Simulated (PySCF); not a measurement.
## Electron correlation in U⁵¹⁺ (uranium, charge +51)

[Kr] 4d5, high-spin 6S determinant. All numbers are calculated (PySCF 2.14, the non-relativistic Hamiltonian (point nucleus), in an uncontracted even-tempered set (17 s from 6.6 bohr⁻², ratio 2.5; 12 p from 8.6 bohr⁻², ratio 2.5; 8 d from 8.6 bohr⁻², ratio 2.5; 4 f from 39 bohr⁻², ratio 2.7; 3 g from 58 bohr⁻², ratio 2.7)). Frozen: [Ar] 3d10; 13 electrons correlated; the 29 highest virtual orbitals of each spin left out.

MP2 pair energies summed by pair of shells (mhartree):

```json
{"pair": "4p-4d", "energy": "-138.18", "share (%)": "48.2"}
{"pair": "4p-4p", "energy": "-73.45", "share (%)": "25.6"}
{"pair": "4d-4d", "energy": "-35.64", "share (%)": "12.4"}
{"pair": "4s-4p", "energy": "-20.93", "share (%)": "7.3"}
{"pair": "4s-4d", "energy": "-16.21", "share (%)": "5.7"}
{"pair": "4s-4s", "energy": "-2.37", "share (%)": "0.8"}
```

Total MP2 correlation energy: -286.78 mhartree.

At this charge a non-relativistic calculation is a model, useful for the Z dependence of the correlation energy.

Spin-orbit coupling is strong in this species, so the high-spin LS determinant is a model state.
